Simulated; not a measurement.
C2H6ClFGe can be A, `C[CH2][GeH]([F])[Cl]`, or B, `C[CH](Cl)[GeH2][F]`.

Gas-phase electronic energies from the program, PBE0-D4/def2-TZVP geometries. CCSD(T)/CBS adds triple-zeta CCSD(T) − MP2 to the extrapolated MP2 energy (def2 sets, frozen cores). Functionals use def2-TZVPP. B3LYP here is the variant with VWN-RPA as its local correlation; programs differ in this. For Ge outer-core shells are correlated without core-valence functions, which leaves a few kJ/mol of doubt a bond. Scalar relativity is left out up to krypton. One conformer a species, not always the lowest.

Question: Which isomer does CCSD(T)/CBS put lower? Give the gap. (Estimate.)

Answer: The calculation gave: A, by 146.3 kJ/mol.

Question: Give E(B) − E(A) in kJ/mol with HF/def2-TZVPP, CCSD/def2-TZVPP, MP2/def2-TZVPP, r2SCAN-D4, B3LYP, B3LYP-D4, PBE0-D4. (Best estimate.)

Answer: the program gave: HF/def2-TZVPP 160.5, CCSD/def2-TZVPP 150.7, MP2/def2-TZVPP 151.5, r2SCAN-D4 150.4, B3LYP 149.4, B3LYP-D4 147.7, PBE0-D4 148.8. None reverses the order clearly.

Largest T1 diagnostic: 0.011.

In def2-TZVPP, CCSD(T) changes the Hartree–Fock value by −12.1 kJ/mol (the triples alone add −2.3 kJ/mol) and MP2 changes it by −9.1 kJ/mol. From PBE to PBE0 (25 % exact exchange), in def2-TZVPP and without D4, E(B) − E(A) moves by +5.3 kJ/mol.

Wall-clock times of runs on species here (11 atoms): CCSD(T)/def2-TZVPP single point (2 runs), 3.8 to 4.4 s each; PBE0-D4/def2-TZVP relaxation (2 runs), 14 to 16 s each. They ran on one NVIDIA H100 GPU, with 2 threads of AMD EPYC 7R13. The hosts and some GPUs were shared, and the program was a development build.
